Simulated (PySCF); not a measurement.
Al(H)(Cl)2(NH3) (AlCl2H4N), SMILES N.[Cl][AlH][Cl] (of its parts, which are bonded in the computed structure), neutral, multiplicity 1.

Geometry: PBE0-D3(BJ)/def2-SVP.

Level of theory: r2SCAN/def2-TZVP run with PySCF.

Gas-phase values at a fixed geometry.

* **total energy**: -1220.11737 hartree
* **point group**: Cs
* **highest occupied level**: -7.26 eV
* **lowest empty level**: -0.47 eV
* **orbital gap**: 6.79 eV
* **dipole moment**: 1.271 e·Å
* **quadrupole, principal values (traceless, Buckingham form, about the centre of nuclear charge)**: -11.57, -5.50, 17.08 D·Å
* **mean static polarisability**: 57.8 bohr³ (8.57 Å³)
* **polarisability, principal values**: 52.4, 56.8, 64.3 bohr³
